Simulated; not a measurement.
The gradient vanishes at this geometry of F2H2Si3.

```xyz
7

Si    -1.0511    -0.9342    -0.0886
Si     1.1128    -0.1219    -0.0231
Si    -0.8195     1.1391     0.1274
F     -1.3659     2.6356     0.2898
F     -1.9144    -2.2763    -0.2218
H      2.0082    -0.0976    -1.2160
H      2.0299    -0.3446     1.1322
```
Charge 0, spin multiplicity 1.

Is this stationary point a minimum or a saddle point for B3LYP (VWN5)/def2-TZVP, restricted as run? Give the evidence from the Hessian.

First-order saddle, 134i cm⁻¹. Harmonic wavenumbers (cm⁻¹): 134i, 103, 149, 177, 356, 400, 435, 520, 558, 680, 874, 963 (the lowest ones). The imaginary mode moves the two F-bearing Si atoms out of the ring plane in opposite directions (a trans bend of F–Si–Si–F); H6 and H7 move too. Stepping along it and relaxing lowers the energy by 0.67 kcal/mol: the bonds are kept (that point against this one: sorted bond angles differing by up to 10°; F–Si–Si–F torsions 68° against 0°), and the point group is then C2 (minimum). Another start of this set ends 13.0 kcal/mol lower than the final point (F[Si]1(F)[SiH]=[SiH]1; C2v).
